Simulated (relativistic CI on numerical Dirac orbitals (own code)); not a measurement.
Radial Dirac CI calculation of Bi3+.

Command:

```sh
python run_levels.py task.json out
```

Input:

```
atom Bi  Z=83  charge=3  electrons=80
nucleus A=209  rms_radius_fm=5.5211
hamiltonian dirac-coulomb  breit=on  qed=on  c_scale=1
orbitals kli  potential=per-configuration
slater_scale 1
correlation none
mixing on
grid step=0.0125 r_max=45.43
scf mixing=0.4 start=green max_iterations=150 tolerance=1e-10 node_fill=0.5
configurations
  [Xe] 4f14 5d10 6s2
  [Xe] 4f14 5d10 6s 6p
  [Xe] 4f14 5d10 6p2
  [Xe] 4f14 5d10 6s 6d
  [Xe] 4f14 5d10 6s 6f
end
```

Output:

```
SCF 1: [Xe] 4f14 5d10 6s2
 iter      energy (Ha)   residual   last orbital (Ha)
    1    -21503.206840   4.02e+00     -3.05277
    2    -21560.153769   1.08e+00     -1.95849
    3    -21563.270177   2.80e-01     -1.59900
    4    -21563.936834   1.72e-01     -1.60550
    5    -21563.794932   1.31e-02     -1.55363
    6    -21563.781000   6.50e-03     -1.54876
    7    -21563.788780   5.95e-04     -1.54925
    8    -21563.788180   6.61e-04     -1.54847
    9    -21563.788770   3.16e-05     -1.54863
   10    -21563.788804   8.71e-06     -1.54864
   11    -21563.788795   6.13e-08     -1.54865
   12    -21563.788795   3.00e-08     -1.54865
   13    -21563.788795   1.05e-09     -1.54865
   14    -21563.788795   7.77e-10     -1.54865
   15    -21563.788795   9.77e-12     -1.54865
SCF 2: [Xe] 4f14 5d10 6s 6p
 iter      energy (Ha)   residual   last orbital (Ha)
    1    -21503.128330   4.00e+00     -2.12442
    2    -21559.774173   1.08e+00     -1.37666
    3    -21562.893464   2.81e-01     -1.15159
    4    -21563.545797   1.67e-01     -1.15055
    5    -21563.402512   1.05e-02     -1.11975
    6    -21563.391157   6.31e-03     -1.11722
    7    -21563.399075   6.48e-04     -1.11749
    8    -21563.398200   5.62e-04     -1.11708
    9    -21563.398720   1.25e-05     -1.11716
   10    -21563.398735   1.59e-05     -1.11717
   11    -21563.398719   1.00e-07     -1.11717
   12    -21563.398719   2.29e-08     -1.11717
   13    -21563.398719   8.56e-10     -1.11717
   14    -21563.398719   5.29e-10     -1.11717
   15    -21563.398719   4.63e-11     -1.11717
SCF 3: [Xe] 4f14 5d10 6p2
 iter      energy (Ha)   residual   last orbital (Ha)
    1    -21502.939788   3.99e+00     -2.12442
    2    -21559.311069   1.08e+00     -1.37663
    3    -21562.435984   2.82e-01     -1.15391
    4    -21563.075128   1.65e-01     -1.15405
    5    -21562.931751   9.02e-03     -1.12432
    6    -21562.922198   6.17e-03     -1.12247
    7    -21562.929930   6.50e-04     -1.12276
    8    -21562.929063   4.57e-04     -1.12242
    9    -21562.929480   1.03e-05     -1.12250
   10    -21562.929490   1.86e-05     -1.12251
   11    -21562.929472   1.19e-07     -1.12251
   12    -21562.929472   1.77e-08     -1.12251
   13    -21562.929472   1.01e-09     -1.12251
   14    -21562.929472   4.12e-10     -1.12251
   15    -21562.929472   7.65e-11     -1.12251
SCF 4: [Xe] 4f14 5d10 6s 6d
 iter      energy (Ha)   residual   last orbital (Ha)
    1    -21503.144723   3.99e+00     -1.23433
    2    -21559.317036   1.08e+00     -0.81960
    3    -21562.449211   2.82e-01     -0.70894
    4    -21563.080059   1.65e-01     -0.70318
    5    -21562.932799   7.57e-03     -0.68903
    6    -21562.927315   4.70e-03     -0.68788
    7    -21562.933923   9.68e-04     -0.68791
    8    -21562.932766   4.08e-04     -0.68776
    9    -21562.933083   6.48e-05     -0.68777
   10    -21562.933158   1.93e-05     -0.68778
   11    -21562.933140   3.21e-07     -0.68778
   12    -21562.933140   1.73e-08     -0.68778
   13    -21562.933140   1.77e-09     -0.68778
      ... 2 steps not shown
SCF 5: [Xe] 4f14 5d10 6s 6f
 iter      energy (Ha)   residual   last orbital (Ha)
    1    -21503.534935   3.98e+00     -0.55853
    2    -21558.926870   1.09e+00     -0.41559
    3    -21562.069808   2.75e-01     -0.34663
    4    -21562.655973   1.68e-01     -0.35419
    5    -21562.558278   1.39e-02     -0.34855
    6    -21562.569864   6.35e-03     -0.34950
    7    -21562.577973   1.30e-03     -0.35048
    8    -21562.577224   3.60e-04     -0.35038
    9    -21562.576834   1.40e-04     -0.35033
   10    -21562.576944   1.45e-06     -0.35034
   11    -21562.576944   7.71e-07     -0.35034
   12    -21562.576944   2.23e-07     -0.35034
   13    -21562.576944   5.40e-08     -0.35034
   14    -21562.576944   1.65e-08     -0.35034
   15    -21562.576944   6.88e-10     -0.35034
   16    -21562.576944   3.87e-10     -0.35034
   17    -21562.576944   1.44e-10     -0.35034
   18    -21562.576944   1.26e-11     -0.35034
orbital energies (Ha): 4f5/2 -6.5965  4f7/2 -6.4006  5s -6.7704  5p1/2 -5.1901  5p3/2 -4.3188  5d3/2 -2.1206  5d5/2 -2.0146  6s -1.5486
configuration averages (Ha): Dirac-Coulomb, Breit, QED
  6s2                         -21563.788795   25.755721   17.820735
  6s 6p                       -21563.398719   25.755689   17.818954
  6p2                         -21562.929472   25.755661   17.817103
  6s 6d                       -21562.933140   25.754583   17.818847
  6s 6f                       -21562.576944   25.754349   17.818888
levels: no., configuration, term, J, E (cm-1), weight
   1 6s2                    1S   0                0.0  0.98
   2 6s 6p                  3P*  0            63260.6  1.00
   3 6s 6p                  3P*  1            69640.6  0.95
   4 6s 6p                  3P*  2            89947.4  1.00
   5 6s 6p                  1P*  1           119326.6  0.95
   6 6p2                    3P   0           162083.8  0.86
   7 6p2                    1D   2           174866.5  0.48
   8 6p2                    3P   1           179012.4  1.00
   9 6s 6d                  3D   1           189183.5  1.00
  10 6s 6d                  3D   2           189884.5  0.96
  11 6s 6d                  3D   3           191619.5  1.00
  12 6p2                    3P   2           195963.7  0.68
  13 6p2                    1D   2           218595.8  0.52
  14 6p2                    1S   0           226876.9  0.84
lowest total energy -21520.234109 Ha
end: converged
```

Against the reference input this run has: SCF tolerance 1e-10, node fill of the KLI weights 0.5, end of the grid at 45.43 bohr. The reference run ends at -21520.305811 Ha with Breit and QED terms.

With so few configurations and no correlation, terms lie too far apart (by 10 to 50 % or more near neutrality), their order can be wrong, and levels of other configurations are missing.
